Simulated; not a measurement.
Values are calculated unless marked as measured or tabulated.
These are the eigenvalues of the occupied orbitals of an atom or ion with whole-number occupations (hartree). Code: a radial shooting solver on a logarithmic mesh with Libxc functionals. Model: scalar-relativistic Kohn-Sham, PBE, spin-polarised, spherical densities, finite nucleus; Fermi nuclear charge, rms radius of each element as measured or else 0.836 A^(1/3) + 0.57 fm.

1s up: -7601.715
1s down: -7601.714
2s up: -1568.983
2s down: -1568.983
2p up: -1154.626
2p down: -1154.626
3s up: -423.4813
3s down: -423.4808
3p up: -313.3866
3p down: -313.3862
3d up: -250.3189
3d down: -250.3186
4s up: -122.7883
4s down: -122.7877
4p up: -87.21652
4p down: -87.21592
4d up: -63.25440
4d down: -63.25379
4f up: -41.52250
4f down: -41.52191
5s up: -32.85087
5s down: -32.84976
5p up: -20.93271
5p down: -20.93171
5d up: -12.11212
5d down: -12.11083
6s up: -6.47655
6s down: -6.47358
5f up: -4.10645
5f down: -4.10465
6p up: -3.14850
6p down: -3.14602
6d up: -0.79627
6d down: -0.78354
7s up: -0.68934
7s down: -0.64884
7p up: -0.17605

Which element is it, and in what charge state? The configuration may be excited. Open shells, if any, are filled with parallel spins first.

Answer. Z = 115, moscovium, charge 0: Mc in [Rn] 5f14 6d10 7s2 7p3. The list shows which subshells hold electrons but not how many an open one holds; the 1s level, -7601.7 hartree, gives Z - s = 123.3 by -(Z - s)^2/2, which with screening and relativity narrows Z to a few neighbours, and the depths of the outer levels then fix element, charge and occupations together.

Timing: the run behind this took 0.39 s of wall time on one thread (processor not recorded).
